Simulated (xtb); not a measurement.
Si(F)2(H)(NCO) (CHF2NOSi), SMILES O=C=N[SiH](F)F. All values are semi-empirical tight-binding results from xtb (GFN2-xTB unless named), good for trends rather than for accurate numbers. Geometry optimised at GFN2-xTB. The values are those of a single conformer.

Computed properties:
- orbital gap: 6.17 eV
- dipole moment: 2.18 D
- zero-point energy: 17.3 kcal/mol
- G − E(el) at 298.15 K (modified RRHO): -2.8 kcal/mol
- static polarisability (D4 model): 57.4 bohr³
- solvation energy, GFN2-xTB/ALPB(water): 1.3 kcal/mol
- solvation energy, GFN2-xTB/ALPB(hexane): -1.3 kcal/mol
